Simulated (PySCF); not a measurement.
Isomers of C6H12BP.

All values: PBE0/pcSseg-1 (PySCF) at PBE0-D3(BJ)/def2-SVP geometries, gas phase, one conformer each.

Problem. Rank by LUMO energy, highest first.
A. `[BH3-:1][P+:2]1([CH2:3][C:4]#[CH:5])[CH2:6][CH2:7][CH2:8]1` with B1–P2–C3–C4 179°, B1–P2–C6–C7 131°, P2–C6–C7–C8 -10°, C6–C7–C8–P2 10°, B1–P2–C8–C7 -132°
B. `[CH3:1][B:2]([CH3:3])[P:4]1[CH:5]=[CH:6][CH2:7][CH2:8]1` with C1–B2–P4–C5 43°, B2–P4–C5–C6 101°, C5–C6–C7–C8 19°, C6–C7–C8–P4 -23°, B2–P4–C8–C7 -89°
C. `[BH3-:1][P+:2]1([C:3]#[C:4][CH3:5])[CH2:6][CH2:7][CH2:8]1` with B1–P2–C6–C7 137°, P2–C6–C7–C8 -19°, C6–C7–C8–P2 19°, B1–P2–C8–C7 -137°

Solution. A (0.25 eV), C (-0.53 eV), B (-0.77 eV).

Problem. Rank by the lowest IAO charge on any atom, lowest value first.
A. `[CH3:1][B:2]([CH3:3])[P:4]1[CH:5]=[CH:6][CH2:7][CH2:8]1` with C1–B2–P4–C5 43°, B2–P4–C5–C6 101°, C5–C6–C7–C8 19°, C6–C7–C8–P4 -23°, B2–P4–C8–C7 -89°
B. `[BH3-:1][P+:2]1([C:3]#[C:4][CH3:5])[CH2:6][CH2:7][CH2:8]1` with B1–P2–C6–C7 137°, P2–C6–C7–C8 -19°, C6–C7–C8–P2 19°, B1–P2–C8–C7 -137°
C. `[BH3-:1][P+:2]1([CH2:3][C:4]#[CH:5])[CH2:6][CH2:7][CH2:8]1` with B1–P2–C3–C4 179°, B1–P2–C6–C7 131°, P2–C6–C7–C8 -10°, C6–C7–C8–P2 10°, B1–P2–C8–C7 -132°

Solution. C (-0.682 e), B (-0.665 e), A (-0.555 e).

All values together:

| SMILES | μ (D) | HOMO (eV) | LUMO (eV) | lowest IAO charge (e) | highest IAO charge (e) | lowest Hirshfeld charge (e) | highest Hirshfeld charge (e) |
| --- | --- | --- | --- | --- | --- | --- | --- |
| CB(C)P1C=CCC1 | 1.61 | -5.95 | -0.77 | -0.555 (C) | +0.398 (P) | -0.195 (C) | +0.133 (B) |
| [BH3-][P+]1(C)C=CCC=C1 | 6.00 | -7.35 | -0.79 | -0.674 (B) | +1.085 (P) | -0.169 (B) | +0.366 (P) |
| [BH3-][P+]1(C#CC)CCC1 | 5.64 | -7.54 | -0.53 | -0.665 (B) | +1.084 (P) | -0.161 (B) | +0.385 (P) |
| [BH3-][P+]1(CC#C)CCC1 | 4.75 | -7.88 | 0.25 | -0.682 (B) | +1.060 (P) | -0.165 (B) | +0.384 (P) |

Conformers: `[CH3:1][B:2]([CH3:3])[P:4]1[CH:5]=[CH:6][CH2:7][CH2:8]1` with C1–B2–P4–C5 43°, B2–P4–C5–C6 101°, C5–C6–C7–C8 19°, C6–C7–C8–P4 -23°, B2–P4–C8–C7 -89°; `[BH3-:1][P+:2]1([C:3]#[C:4][CH3:5])[CH2:6][CH2:7][CH2:8]1` with B1–P2–C6–C7 137°, P2–C6–C7–C8 -19°, C6–C7–C8–P2 19°, B1–P2–C8–C7 -137°; `[BH3-:1][P+:2]1([CH2:3][C:4]#[CH:5])[CH2:6][CH2:7][CH2:8]1` with B1–P2–C3–C4 179°, B1–P2–C6–C7 131°, P2–C6–C7–C8 -10°, C6–C7–C8–P2 10°, B1–P2–C8–C7 -132°.

Run times: 4 timed runs behind this (PBE0/pcSseg-1 NMR shielding; inputs of 20 atoms) took 36 to 65 s of wall time each, on one thread of various Arm Neoverse processors. The hosts were shared with other jobs, which can slow a run.
